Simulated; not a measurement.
Species: the plutonium ion Pu2+. Configuration: [Rn] 5f5.5 6d0.5 (fractional occupations, a model configuration).

Method: scalar-relativistic Kohn-Sham, BLYP, spin-polarised, spherical densities, point nucleus; open shells are filled with parallel spins first (spin-orbit coupling, left out, can overturn this in heavy ions); computed with a radial shooting solver on a logarithmic mesh with Libxc functionals.

Energy parts (eV):
part                       energy
total                  -804689.53
kinetic                 956927.48
electron-nucleus      -2045452.04
Hartree                 297219.82
exchange-correlation    -13384.79

Orbitals (lengths in bohr, moments of r in powers of bohr; r(90%) holds 90 % of the orbital's charge):
orbital	occ.	eigenvalue (eV)	r(90%)
1s up	1	-122435.4	0.0245
1s down	1	-122435.4	0.0245
2s up	1	-23092.21	0.0867
2s down	1	-23092.19	0.0867
2p up	3	-19021.33	0.0851
2p down	3	-19021.32	0.0851
3s up	1	-5880.697	0.210
3s down	1	-5880.151	0.210
3p up	3	-4757.523	0.221
3p down	3	-4756.950	0.221
3d up	5	-3819.835	0.208
3d down	5	-3819.386	0.208
4s up	1	-1527.039	0.442
4s down	1	-1526.672	0.442
4p up	3	-1160.745	0.482
4p down	3	-1160.440	0.482
4d up	5	-804.7838	0.512
4d down	5	-804.4476	0.512
4f up	7	-431.5710	0.526
4f down	7	-431.0384	0.526
5s up	1	-353.1559	0.902
5s down	1	-351.3568	0.900
5p up	3	-238.9504	1.03
5p down	3	-236.5843	1.02
5d up	5	-122.1036	1.23
5d down	5	-119.2025	1.22
5f up	5.5	-17.7271	2.17
5f down	0	-14.8018	2.29
6s up	1	-64.8656	2.00
6s down	1	-61.9161	2.01
6p up	3	-37.5924	2.51
6p down	3	-35.2706	2.56
6d up	0.5	-14.1866	4.06
6d down	0	-13.0470	4.28

The highest occupied level is 6d up at -14.187 eV. The configuration is held as typed, so some empty levels lie below it. The density falls to 0.001 e/bohr^3 at r = 3.86 bohr. Summed over all electrons, <r^2> = 58.74 bohr^2, which gives a Langevin (diamagnetic) susceptibility term of -46.5 x 10^-6 cm^3/mol.

The run behind this took 0.62 s of wall time on one thread (processor not recorded).
